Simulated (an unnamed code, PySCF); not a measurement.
Process, species as SMILES: [O]=[Sn][Br] → [O]=[Sn] + Br atom (the Br-Sn bond at the site shown breaks; other sites are not compared here)
Geometries: B3LYP-D3(BJ)/def2-TZVP minima from the unnamed code. Unstable Hartree-Fock reference: [O]=[Sn]. High T1 diagnostic, so coupled cluster is less sure: [O]=[Sn].

Quantity: bond dissociation energy (enthalpy at 298 K, with B3LYP-D3(BJ) rigid-rotor harmonic-oscillator terms from PySCF), in kcal/mol. Cores are frozen in the correlated levels unless marked. UHF or UKS for open shells. Spin-orbit coupling is left out. Frozen are the shells of the preceding noble gas and the d and f shells that filled before the atom's block. Past Kr the def2 sets carry scalar-relativistic core potentials. Basis-set limits of correlation are two-point, X^-3; Hartree-Fock from the larger set. [CCSD(T)-MP2]/basis is that difference in the basis named.

```tsv
level	program	bond dissociation energy (kcal/mol)
HSE06-D4/def2-TZVPD	unnamed code + dftd4	…
PBE-QIDH/def2-TZVPD	unnamed code	33.8
RI-MP2/CBS(def2-TZVPPD,def2-QZVPPD)+[CCSD(T)-MP2]/def2-TZVPPD	unnamed code	…
```

### Question
What belongs in the gaps?

### Answer

- HSE06-D4/def2-TZVPD, bond dissociation energy (kcal/mol): 40.9
- RI-MP2/CBS(def2-TZVPPD,def2-QZVPPD)+[CCSD(T)-MP2]/def2-TZVPPD, bond dissociation energy (kcal/mol): 31.1
